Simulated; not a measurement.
Calculated with an electronic-structure code (gas phase, PBE0-D4/def2-TZVP geometries, no zero-point term in ΔE). CCSD(T)/CBS is the MP2 limit (def2-TZVPP, def2-QZVPP) plus CCSD(T) − MP2 in def2-TZVPP, frozen cores. This one scheme is used for every species. Functionals use def2-TZVPP. Each species was taken in one conformer, which may not be the lowest.

Consider the substitution at a C–Si bond: `NC(O)(F)[SiH2]O` + H–F → `NC(O)(F)F` + `O[SiH3]`.

```tsv
level	ΔE (eV)
PBE0-D4	-0.06
HF/def2-TZVPP	-0.46
MP2/def2-TZVPP	0.01
CCSD/def2-TZVPP	-0.11
```

Problem. What does CCSD(T)/CBS give? (Best estimate.)

Solution. The program gave: +0.04 eV. The listed levels differ from it by -0.10, -0.50, -0.03, -0.15 eV.

Largest T1 diagnostic among the species: 0.012.

The D4 term adds +0.12 eV with B3LYP and +0.07 eV with PBE0; it sums over pairs of atoms, weighted by their polarisabilities, and B3LYP, whose exchange is more repulsive, gets the larger term. In def2-TZVPP, CCSD(T) changes the Hartree–Fock value by +0.40 eV (the triples alone add +0.04 eV) and MP2 changes it by +0.47 eV.

B3LYP here is the variant with VWN-RPA as its local correlation; programs differ in this.

CCSD(T)/CBS has its own doubt, a few kJ/mol and more with outer-core shells, so smaller differences from it don't rank the levels.

Wall times of runs on species here (2 to 12 atoms): CCSD(T)/def2-QZVPP single point, 0.75 s on 2 threads; CCSD(T)/def2-TZVPP single point (4 runs), 0.25 s to 7.6 min each on 2 to 4 threads. They ran on Arm Neoverse V1 or Intel Xeon at 2.5 GHz (where recorded). Some hosts were shared, so the times are rough. The program was a development build.
